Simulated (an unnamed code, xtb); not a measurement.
# Isomers of C5H3FN2 in order of energy

7 gas-phase structures of C5H3FN2, from a drawn sample of its isomers (lower ones may exist). Each was relaxed with GFN2-xTB:

A. `N#Cc1cc[nH]c1F`, a singlet
B. `N#Cc1c[nH]cc1F`, a singlet
C. `C#Cc1c[nH]c(F)n1`, a singlet
D. `N#Cc1c[nH]c(F)c1`, a singlet
E. `N#CC1=C(F)C=NC1`, a singlet
F. `N#CC1=NC=C(F)C1`, a singlet
G. `C#Cc1cn[nH]c1F`, a singlet

Question: Which do you expect lowest at r2SCAN-D4/def2-SVP, and how would the others follow?

Answer: Calculated order at r2SCAN-D4/def2-SVP: D (0.0), A (1.2), B (6.7), E (79.8), F (98.3), C (120.6), G (182.4) kJ/mol. Less than 1 kcal/mol parts D and A, so the order within that pair means little.

Energies above the lowest of each column, in kJ/mol; the last columns are at B3LYP/def2-SVP geometries and were run for some of them only (a dash: not run or not comparable):

```tsv
structure	GFN2-xTB	HF/STO-3G	r2SCAN-D4/def2-SVP	B3LYP/def2-SVP	CCSD(T)/def2-SVP + ΔMP2/def2-TZVPP
D	0.0	2.3	0.0	0.0	0.0
A	3.7	0.0	1.2	1.1	2.8
B	8.2	9.8	6.7	5.8	6.7
E	82.9	53.1	79.8	78.3	–
F	91.4	65.9	98.3	–	–
C	59.4	174.3	120.6	–	–
G	118.8	209.0	182.4	–	–
```

CCSD(T)/def2-SVP + ΔMP2/def2-TZVPP has A and D within 1 kcal/mol of each other at the bottom, and every level picks one of them. Frequencies (GFN2-xTB) were run for A, B, D alone. ΔMP2 is the change of the MP2 energy from the smaller to the larger basis.

Over these structures GFN2-xTB departs from r2SCAN-D4/def2-SVP by 25.5 kJ/mol on average once a common shift is removed. The r2SCAN-D4/def2-SVP energy: about 1.9 s on a shared host (unnamed code, xtb 6.7.1).

Hardware for the timed runs behind this: 2 threads of Intel Xeon at 2.7 GHz. The machines were shared with other jobs. The unnamed code was a development build.
